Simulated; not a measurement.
Reaction (redistribution): `[CH3][GeH]([SiH3])[SH]` + `[NH2][GeH]([OH])[F]` → `[CH3][GeH]([NH2])[SH]` + `[OH][GeH]([F])[SiH3]`

Calculated with an electronic-structure code (gas phase, PBE0-D4/def2-TZVP geometries, no zero-point term in ΔE). CBS: MP2 limit from def2 TZ/QZ plus the TZ coupled-cluster correction, frozen cores. Functionals use def2-TZVPP. For Ge outer-core shells are correlated without core-valence functions, which leaves a few kJ/mol of doubt a bond. Scalar relativity is left out up to krypton. One conformer a species, not always the lowest.

```json
{"level": "r2SCAN-D4", "ΔE (kJ/mol)": "23.0", "difference from CCSD(T)/CBS": "-0.3"}
{"level": "ωB97X-V", "ΔE (kJ/mol)": "21.0", "difference from CCSD(T)/CBS": "-2.3"}
{"level": "B2PLYP", "ΔE (kJ/mol)": "21.0", "difference from CCSD(T)/CBS": "-2.3"}
{"level": "r2SCAN", "ΔE (kJ/mol)": "22.6", "difference from CCSD(T)/CBS": "-0.7"}
{"level": "PBE0", "ΔE (kJ/mol)": "22.2", "difference from CCSD(T)/CBS": "-1.1"}
{"level": "MP2/def2-TZVPP", "ΔE (kJ/mol)": "25.9", "difference from CCSD(T)/CBS": "2.6"}
{"level": "SCS-MP2/def2-TZVPP", "ΔE (kJ/mol)": "23.7", "difference from CCSD(T)/CBS": "0.4"}
{"level": "HF/def2-QZVPP", "ΔE (kJ/mol)": "21.5", "difference from CCSD(T)/CBS": "-1.8"}
{"level": "MP2/CBS(def2)", "ΔE (kJ/mol)": "25.1", "difference from CCSD(T)/CBS": "1.8"}
{"level": "CCSD/CBS(def2)", "ΔE (kJ/mol)": "23.1", "difference from CCSD(T)/CBS": "-0.2"}
{"level": "CCSD(T)/CBS", "ΔE (kJ/mol)": "23.3", "difference from CCSD(T)/CBS": "0"}
```

Largest T1 diagnostic among the species: 0.013.

CCSD(T)/CBS has its own doubt, a few kJ/mol and more with outer-core shells, so smaller differences from it don't rank the levels.

Wall-clock times of runs on species here (8 to 12 atoms): PBE0-D4/def2-TZVPP single point (4 runs), 2.7 to 3.9 s each; wB97X-V/def2-TZVPP single point (4 runs), 7 to 11 s each; PBE0-D4/def2-TZVP relaxation (4 runs), 29 to 42 s each; CCSD(T)/def2-TZVPP single point (4 runs), 2.1 to 3.3 min each. They ran on 2 to 4 threads of various AMD EPYC and Arm Neoverse processors. The hosts were shared, so the times are rough. The program was a development build.
